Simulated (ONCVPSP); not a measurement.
Gd (Z = 64): ONCV pseudisation with PBE, scalar-relativistic reference atom.

ONCVPSP 4.0.1 input, shortened (lines: element, Z, core and valence counts, functional; n l f; lmax; l rc ep ncon nbas qcut; lloc lpopt rc5 dvloc0; l nproj debl; icmod fcfact rcfact), PBE, scalar-relativistic:

```
  Gd 64.00   12    2        4      upf
    1    0    2.00
    2    0    2.00
    2    1    6.00
    3    0    2.00
    3    1    6.00
    3    2   10.00
    4    0    2.00
    4    1    6.00
    4    2   10.00
    4    3    7.00
    5    0    2.00
    5    1    6.00
    5    2    1.00
    6    0    2.00
    2
    0    3.55    0.00    4    8    1.90
    1    2.75    0.06    4    7    3.10
    2    2.15    0.00    4    9    4.10
    4    5    2.00    3.00
    0    1    3.30
    1    3    1.20
    2    1    3.10
    0    0.00    0.00
```

Problem. Does the generator finish with these settings?

Solution. No. ONCVPSP 4.0.1 stopped with "optimize: ERROR ps0norm > uunorm, code will stop": the continuity conditions at rc already need more norm inside rc than the all-electron wave has, so norm conservation cannot be met. It happened in the p channel.

The ONCVPSP run behind this lasted 1.3 s of wall time on one thread (processor not recorded).
